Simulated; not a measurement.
Energy profile

The step: SiH₃Cl ([SiH3][Cl]) + CH₄O ([CH3][OH]) → CH₆OSi ([CH3][O][SiH3]) + HCl; bonds formed: Si1–O7, Cl2–H6; bonds broken: Si1–Cl2, H6–O7 (atoms numbered as in the saddle structure below).

Si1  (-0.720, 1.117, -0.322)
Cl2  (1.175, 1.496, -1.807)
H3  (-1.485, 0.738, -1.528)
H4  (-1.581, 0.548, 0.781)
H5  (-0.608, 2.535, 0.068)
H6  (1.288, 0.117, -0.477)
O7  (0.598, -0.040, 0.240)
C8  (0.377, -1.388, 0.675)
H9  (0.215, -2.039, -0.185)
H10  (1.247, -1.708, 1.246)
H11  (-0.507, -1.376, 1.309)
(Å)

Electronic energies by CCSD(T) at an estimated basis limit (MP2 extrapolated from triple and quadruple zeta, plus CCSD(T) − MP2 in triple zeta), on PBE0-D4/def2-TZVP structures; CH$_{7}$ClOSi, closed shell; no counterpoise correction. Program: an electronic-structure code. Basis: def2-TZVPP and def2-QZVPP. Cores are frozen in the correlated methods. Extrapolation: Hartree–Fock as exp(−7.88 √X), correlation as X^−2.97.

Task: Give the profile in kJ/mol, counted from the separated reactants. (To be estimated.)

Result: Computed:
```
                                                                                                                                            point  kJ/mol
separated: SiH$_{3}$Cl (linked as [SiH3][Cl]; Si1, Cl2, H3, H4, H5; singlet) + CH$_{4}$O (linked as [CH3][OH]; H6, O7, C8, H9, H10, H11; singlet)     0.0
                                                                                                                                  start structure   -15.9
                                                                                                                                           saddle    59.8
                                                                                                                                    end structure   -19.0
                       separated: CH$_{6}$OSi (linked as [CH3][O][SiH3]; Si1, H3, H4, H5, O7, C8, H9, H10, H11; singlet) + HCl (Cl2, H6; singlet)     5.8
```

No T1 diagnostic of these runs exceeds 0.011.

The step is the kind of ligand exchange by which a precursor binds to a hydroxyl group, or is hydrolysed, in atomic layer deposition of oxides.

For scale, one of the runs: CCSD(T)/def2-TZVPP, 244 basis functions, launched by `dft run in.yaml --threads 4 --pin off --events-out ev --progress --plain --max-ram 9574MiB`. The run took 110 s on 4 CPU threads of an Arm Neoverse V2 (shared host), with 4.7 GiB of host memory at its peak.
